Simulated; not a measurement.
Values are calculated unless marked as measured or tabulated.
Question: All-electron atom: the lawrencium ion Lr6+ in [Rn] 5f11. Code: a radial shooting solver on a logarithmic mesh with Libxc functionals. Model: scalar-relativistic Kohn-Sham, LB94 model potential, spin-polarised, spherical densities, finite nucleus; open shells are filled with parallel spins first (spin-orbit coupling, left out, can overturn this in heavy ions); Fermi nuclear charge, rms radius 5.95 fm (estimated from 0.836 A^(1/3) + 0.57 fm). Some entries of the table are withheld. Estimate them.

orbital  occ.  eigenvalue (eV)  <r^2> (bohr^2)  r(max) (bohr)
1s down     1        -154302.0       0.0001863       0.006484
1s up       1        -154302.0       0.0001863       0.006484
2s down     1        -30293.93        0.002738        0.04010
2s up       1        -30293.91        0.002738        0.04010
2p down     3        -24017.20        0.002632        0.03563
2p up       3        -24017.18        0.002632        0.03563
3s up       1        -7993.520         0.01763         0.1147
3s down     1        -7993.364         0.01763         0.1147
3p up       3        -6295.250         0.01993         0.1205
3p down     3        -6295.034         0.01992         0.1205
3d up       5        -5072.432         0.01679        0.09914
3d down     5        -5072.289         0.01679        0.09913
4s up       1        -2237.746         0.07970         0.2543
4s down     1        -2237.313         0.07972         0.2543
4p up       3        -1687.512         0.09641         0.2778
4p down     3        -1687.242         0.09645         0.2778
4d up       5        -1222.024          0.1039         0.2803
4d down     5        -1221.786          0.1039         0.2804
4f up       7        -760.3878         0.09661         0.2383
4f down     7        -760.0330         0.09666         0.2384
5s up       1        -596.9316          0.3176         0.5122
5s down     1        -596.6642          0.3171         0.5120
5p up       3        -416.8612          0.4146         0.5774
5p down     3        -416.2080          0.4136         0.5770
5d up       5              (1)          0.5483         0.6411
5d down     5              (2)          0.5465         0.6404
6s up       1        -160.6007             (3)          1.047
6s down     1        -159.0332             (4)          1.046
6p up       3        -113.9245           2.076          1.254
6p down     3        -112.6242           2.093          1.257
5f up       7        -104.6006          0.9515            (5)
5f down     4        -103.2571          0.9507            (6)

Answer: 
(1) 5d up eigenvalue (eV): -254.4320
(2) 5d down eigenvalue (eV): -253.4233
(3) 6s up <r^2> (bohr^2): 1.401
(4) 6s down <r^2> (bohr^2): 1.405
(5) 5f up r(max) (bohr): 0.7478
(6) 5f down r(max) (bohr): 0.7457

Timing: the run behind this took 0.37 s of wall time on one thread (processor not recorded).
